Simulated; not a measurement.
Results at the PBE0-D4/def2-TZVP geometry: HOMO energy (ωB97M-V/def2-TZVPP) -9.69 eV; size of the dipole moment (ωB97M-V/def2-TZVPP) 1.14 D; HOMO energy (B3LYP/def2-TZVPP) -7.20 eV.

Each molecule was computed in one conformer, which needn't be the lowest.

Question: Which molecule gave them?
A. `CO[SiH](C)S`
B. `CN[Si](F)(F)NC`
C. `CO[SiH2][Se]C`
D. `[SiH3]OCCS`

Answer: A. The others give `CO[SiH2][Se]C`: -8.89, 2.20, -6.48; `[SiH3]OCCS`: -9.28, 0.96, -6.79; `CN[Si](F)(F)NC`: -9.64, 2.64, -7.03.

B3LYP here is the variant with VWN-RPA as its local correlation; programs differ in this.

Wall time of a run on species here: PBE0-D4/def2-TZVP vibrational analysis, 4.7 min. It ran on 4 threads (processor not recorded). Development build of the program.
